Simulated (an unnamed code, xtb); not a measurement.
Final energies of C6H12 (drawn as CCC=C(C)C), multiplicity 1 in kcal/mol relative to the start "torsions set: C1-C2-C3-C4 = 60 deg, H7-C1-C2-C3 = -60 deg, C6-C4-C5-H13 = 60 deg", each level at its own relaxed geometry (xtb for GFN2-xTB, else the unnamed code in def2-TZVP; the unnamed code runs restricted). A star marks a level that ends at another structure (bonds, symmetry or shape) than PBE-D3(BJ). These are local relaxations, not a global search.

The structure taken as zero, at PBE-D3(BJ)/def2-TZVP:

```xyz
18

C     -0.4965     0.5768     2.4934
C     -1.1216     0.3618     1.1072
C     -0.1726     0.6982    -0.0036
C      0.3354    -0.1161    -0.9457
C      0.0144    -1.5793    -1.0745
C      1.2966     0.4052    -1.9794
H      0.3676    -0.0875     2.6391
H     -0.1417     1.6119     2.6098
H     -1.2228     0.3775     3.2949
H     -2.0172     1.0028     1.0206
H     -1.4801    -0.6744     1.0214
H      0.1553     1.7455    -0.0227
H      0.9373    -2.1816    -1.0346
H     -0.4493    -1.7901    -2.0529
H     -0.6628    -1.9451    -0.2937
H      2.2568    -0.1362    -1.9359
H      1.4988     1.4762    -1.8444
H      0.9023     0.2543    -2.9987
```
Charge 0, spin multiplicity 1.

Some of these ends are very flat (a mode under 20 cm⁻¹), so their symmetry is not resolved and earns no star.

```csv
start,ends at PBE-D3(BJ) as,GFN2-xTB,PBE-D3(BJ)
"torsions set: C1-C2-C3-C4 = 60 deg, H7-C1-C2-C3 = -60 deg, C6-C4-C5-H13 = 60 deg",same bonds (C1),0.0,0.0
"torsions set: C1-C2-C3-C4 = 0 deg, H7-C1-C2-C3 = -120 deg, C6-C4-C5-H13 = -120 deg","same bonds (Cs); against the zero: another conformation, C–C–C–C torsions 0/180° against 1/117/179°",0.0*,3.8
```

* torsions set: C1-C2-C3-C4 = 0 deg, H7-C1-C2-C3 = -120 deg, C6-C4-C5-H13 = -120 deg, GFN2-xTB: same bonds (C1); against PBE-D3(BJ): another conformation, C–C–C–C torsions 1/96/179° against 0/180°.
